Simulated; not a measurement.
Sg, configuration [Rn] 5f14 6d4 7s2 (the NIST ground configuration). Calculated with a radial shooting solver on a logarithmic mesh with Libxc functionals: Dirac Kohn-Sham, PBE, spin-unpolarised, spherical densities, finite nucleus; open shells fill j = l - 1/2 first; Fermi nuclear charge, rms radius 5.97 fm (estimated from 0.836 A^(1/3) + 0.57 fm).

Normalised radial functions P(r) = r R(r) (large component), r in bohr:

| r | 6p3/2 |
|---|---|
| 0.0005552 | 0.0008 |
| 0.0009117 | 0.0019 |
| 0.001485 | 0.0045 |
| 0.002419 | 0.0104 |
| 0.003973 | 0.0239 |
| 0.006472 | 0.0511 |
| 0.01054 | 0.0994 |
| 0.01731 | 0.1642 |
| 0.02821 | 0.1902 |
| 0.04595 | 0.0650 |
| 0.07546 | -0.2068 |
| 0.1229 | -0.1583 |
| 0.2002 | 0.3219 |
| 0.3288 | -0.0192 |
| 0.5357 | -0.4926 |
| 0.8727 | 0.5141 |
| 1.433 | 0.9501 |
| 2.334 | 0.3816 |
| 3.803 | 0.0470 |
| 6.245 | 0.0011 |
| 10.17 | 0.0000 |

6p3/2: eigenvalue -34.126 eV, 4 radial nodes at r = 0.0521, 0.145, 0.325, 0.710 bohr, <r> = 1.45 bohr, 90 % of the charge inside 2.10 bohr.

Cost: the run behind this took 0.32 s of wall time on one thread (processor not recorded).
